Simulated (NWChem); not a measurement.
```tsv
	SMILES	formula	geometry optimised at
A	[F][Sn]([F])([Cl])[Cl]	SnCl2F2	PBE-D3(BJ)/def2-SVP
B	[Cl][SbH][Cl]	SbHCl2	PBE-D3(BJ)/def2-SVP
C	F[SiH2]S[SiH2]Cl	Si2H4SClF	PBE0/def2-SVP
D	C=[CH][InH][CH3]	C3H7In	PBE0/def2-SVP
```

Q: Rank by dipole moment, lowest first, as NWChem gives it at N12/def2-SVP; def2 core potentials past Kr. Flexible species stand in one conformer each, which need not be the lowest.

A: C (0.25 D), D (0.60 D), A (1.44 D), B (2.95 D)
